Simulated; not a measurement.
Results of a calculation; reference values are marked as such.
No+, configuration [Rn] 5f12 7p3 (not the ground configuration). Code: a radial shooting solver on a logarithmic mesh with Libxc functionals. Model: Dirac Kohn-Sham, PBEsol, spin-unpolarised, spherical densities, finite nucleus; open shells fill j = l - 1/2 first; Fermi nuclear charge, rms radius 5.9 fm (estimated from 0.836 A^(1/3) + 0.57 fm).

Spin-orbit splittings of the eigenvalues, e(l+1/2) - e(l-1/2), with zeta = 2 splitting/(2l+1) and mean radii in bohr:

shell  occ.  splitting (eV)  zeta (eV)  <r> j=l-1/2  <r> j=l+1/2
2p        6            6483       4322      0.03805      0.04974
3p        6            1533       1022       0.1169       0.1378
3d       10           290.0      116.0       0.1180       0.1240
4p        6           420.1      280.0       0.2666       0.3061
4d       10           73.69      29.47       0.2992       0.3103
4f       14           20.72      5.919       0.2921       0.2974
5p        6           111.1      74.06       0.5606       0.6428
5d       10               ?          ?       0.6982       0.7257
5f       12           2.573     0.7350       0.9693       0.9973
6p        6           18.62      12.41        1.300        1.547
7p        3           2.091      1.394        3.537        4.111

Estimate the 5d splitting.

Answer. 16.39 eV (zeta = 6.554 eV).

Cost: the calculation behind this took 0.16 s of wall time on one thread (processor not recorded).
